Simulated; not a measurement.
Polarisability of the neptunium ion Np+, [Rn] 5f4 6d1 7s1, at imaginary frequency. Calculated with a radial shooting solver on a logarithmic mesh with Libxc functionals: scalar-relativistic Kohn-Sham, LDA (Slater exchange, VWN5 correlation), spin-polarised, spherical densities, finite nucleus; open shells are filled with parallel spins first (spin-orbit coupling, left out, can overturn this in heavy ions); Fermi nuclear charge, rms radius 5.7436 fm. Response by self-consistent Sternheimer equations with the Hartree and adiabatic LDA kernel, the relativistic mass of each level held fixed and spin-orbit coupling left out.

w (hartree),alpha1(iw) (bohr^3)
0.00266,64.59
0.0143,64.16
0.0360,61.89
0.0697,55.86
0.118,45.75
0.186,34.13
0.280,24.08
0.413,16.72
0.605,11.57
0.892,7.817
1.35,4.950
2.12,2.813
3.59,1.366
6.94,0.5070
17.5,0.1135

Static values: alpha1 = 64.61 bohr^3 (9.574 angstrom^3; uncoupled 107.0).

Cost: the calculation behind this needed 2.8 s of wall time on one thread (processor not recorded).
